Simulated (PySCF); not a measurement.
Constitutional and geometric isomers with formula C2H4N2. All species are isolated molecules in the gas phase. One relaxed conformer stands for each flexible species; it need not be the lowest. Strings in code marks are SMILES.

Method: PBE-D3(BJ)/def2-TZVP // B3LYP-D3(BJ)/def2-TZVP in PySCF 2.14.0. All candidates: neutral, multiplicity 1. 

| Quantity | Result |
|---|---|
| HOMO–LUMO gap | 5.98 eV |
| LUMO | -0.33 eV |
| HOMO | -6.31 eV |

Question: Identify which member has these values.
A. `CN=C=N`
B. `N=C=CN`
C. `CNC#N`
D. `[H]/N=C\N=C` (C–N–C–N torsion 68°)

Answer: A, `CN=C=N`. The others give `CNC#N`: 5.58 eV, -0.57 eV, -6.15 eV; `[H]/N=C\N=C` (C–N–C–N torsion 68°): 3.68 eV, -2.41 eV, -6.09 eV; `N=C=CN`: 3.13 eV, -1.47 eV, -4.59 eV
